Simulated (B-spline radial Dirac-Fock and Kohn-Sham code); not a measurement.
## Kohn-Sham estimates against Dirac-Fock for the levels of Fr

System: the Fr atom, configuration [Rn] 7p1 (an excited configuration).

The density-functional columns are spherical, spin-unpolarised Dirac-Kohn-Sham results without Breit or QED terms: −ε is minus the orbital energy of the initial state and ΔSCF the difference of two total energies. The reference in the last column comes from relaxed Dirac-Fock hole states (ΔSCF) with Breit and QED corrections and a finite nucleus. All numbers are from a radial finite-basis atomic code, in eV; a selection of levels is shown. The Kohn-Sham columns are given as differences from the reference. For the 1s level of heavy atoms much of the gap between ΔSCF and the reference is the Breit and QED part, -605.4 eV here; for other levels the error of the functional can be larger.

```tsv
level	LDA −ε − DF	LDA ΔSCF − DF	Dirac-Fock
K (1s)	-106.3	+596.7	101132.1
L1 (2s)	-180.7	-47.6	18648.1
L2 (2p1/2)	-116.2	+57.5	17908.4
L3 (2p3/2)	-146.6	-7.5	15033.1
M1 (3s)	-107.1	-67.2	4662.4
M2 (3p1/2)	-84.8	-41.5	4330.1
M3 (3p3/2)	-85.3	-47.6	3671.4
M4 (3d3/2)	-61.4	-15.7	3139.7
M5 (3d5/2)	-63.7	-20.0	3004.5
N1 (4s)	-62.6	-44.6	1164.5
N2 (4p1/2)	-52.9	-34.9	1017.2
N3 (4p3/2)	-51.9	-35.4	849.2
N4 (4d3/2)	-37.9	-21.3	611.1
N5 (4d5/2)	-37.7	-21.6	579.9
N6 (4f5/2)	-17.4	-1.1	266.5
N7 (4f7/2)	-17.7	-1.5	259.1
O1 (5s)	-22.6	-13.4	244.8
O2 (5p1/2)	-17.3	-8.5	188.7
O3 (5p3/2)	-17.8	-9.6	153.0
O4 (5d3/2)	-7.2	0.0	69.02
O5 (5d5/2)	-7.2	-0.2	64.02
P1 (6s)	-6.5	-1.7	36.39
P2 (6p1/2)	-3.3	+0.9	20.51
P3 (6p3/2)	-3.0	+0.8	15.54
Q2,3 (7p)	-0.9	+0.2	2.24
```

Values without a named source are computed, but for edge energies of neutral atoms, which are taken from tables.
